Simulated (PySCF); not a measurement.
Al2(mu-Br)2(Cl)4 (Al2Br2Cl4), SMILES [Cl][Al]([Cl])[Br].[Cl][Al]([Cl])[Br] (of the two monomers; the molecule is their bridged dimer), neutral, multiplicity 1. Atoms are numbered in the order given.

```xyz
8

Al     1.6693     0.0000     0.0009
Al    -1.6693     0.0000     0.0009
Br     0.0000    -1.7915    -0.0042
Cl     2.6991     0.0000    -1.8305
Cl     2.6877     0.0000     1.8386
Br     0.0000     1.7915    -0.0042
Cl    -2.6991     0.0000    -1.8305
Cl    -2.6877     0.0000     1.8386
```

Geometry optimised at PBE-D3(BJ)/def2-SVP. The isomer is the one that the SMILES or the coordinates give; other isomers of the formula were not compared.

Computed with PySCF with PBE-D3(BJ)/def2-SVP.

Frequencies are harmonic and unscaled.

Computed vibrational spectrum:
```csv
mode,ν (cm⁻¹),IR (km/mol),moving atoms (share of kinetic energy)
1,10,0.4,"Cl 72 %, Br 27 %"
2,61,0.0,Cl 100 %
3,82,0.0,"Cl 52 %, Br 48 %"
4,83,0.0,"Cl 85 %, Br 10 %"
5,106,5.7,"Cl 59 %, Br 38 %"
6,107,0.0,"Cl 77 %, Al 23 %"
7,121,8.7,"Cl 71 %, Br 26 %"
8,127,0.0,"Br 48 %, Cl 39 %, Al 13 %"
9,129,3.2,"Cl 56 %, Br 28 %, Al 16 %"
10,158,0.0,"Br 64 %, Cl 26 %, Al 10 %"
11,226,0.0,"Al 78 %, Br 22 %"
12,247,66.3,"Cl 42 %, Al 30 %, Br 28 %"
13,255,0.0,"Cl 49 %, Al 26 %, Br 25 %"
14,362,127.4,"Al 82 %, Br 17 %"
15,470,282.0,"Al 52 %, Cl 48 %"
16,498,0.0,"Al 59 %, Cl 40 %"
17,611,0.0,"Al 68 %, Cl 32 %"
18,616,231.6,"Al 68 %, Cl 32 %"
```
